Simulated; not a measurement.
C$_{3}$H$_{9}$ClSi (`CC([SiH3])CCl`). Total charge 0; spin multiplicity 1. Geometry: relaxed with PBE0-D4/def2-TZVP. It is one conformer, not always the lowest.

```xyz
14

C     0.394    0.606    1.326
C     0.155    0.368   -0.161
Si    0.880   -1.294   -0.699
C    -1.307    0.427   -0.540
Cl   -2.035    2.043   -0.244
H     0.002    1.578    1.631
H     1.459    0.581    1.567
H    -0.102   -0.158    1.933
H     0.688    1.132   -0.741
H     0.687   -1.504   -2.160
H     0.209   -2.402    0.034
H     2.334   -1.323   -0.390
H    -1.464    0.226   -1.599
H    -1.901   -0.278    0.044
```

Task: What is the dipole moment at ωB97M-V/def2-TZVPP? (Estimate.)

Result: the program gave: 1.43 D, with components (0.89, -1.11, -0.02) D in this frame, pointing from negative to positive charge.

Task: And with PBE, r2SCAN, B3LYP? (An estimate is asked.)

Result: The calculation gave: PBE 1.35 D, r2SCAN 1.48 D, B3LYP 1.44 D.

Task: Give the Mulliken charges with ωB97M-V, r2SCAN, PBE in def2-TZVPP. (Best estimate.)

Result: Computed: 
```tsv
atom	ωB97M-V	r2SCAN	PBE
C1	-0.33	-0.19	-0.27
C2	-0.19	-0.02	-0.03
Si3	0.16	0.26	0.17
C4	-0.20	-0.03	-0.13
Cl5	-0.14	-0.20	-0.17
H6	0.12	0.07	0.09
H7	0.12	0.06	0.09
H8	0.11	0.05	0.08
H9	0.10	0.03	0.07
H10	-0.02	-0.07	-0.05
H11	-0.02	-0.07	-0.05
H12	-0.02	-0.06	-0.05
H13	0.16	0.10	0.13
H14	0.15	0.08	0.12
```

B3LYP here is the variant with VWN-RPA as its local correlation; programs differ in this.

Wall times of runs on this molecule (14 atoms): PBE0-D4/def2-TZVPP single point, 3.8 s; wB97M-V/def2-TZVPP single point, 14 s; PBE0-D4/def2-TZVP relaxation, 22 s. They ran on 4 threads of Arm Neoverse V2. The hosts were shared with other jobs. The program was a development build.
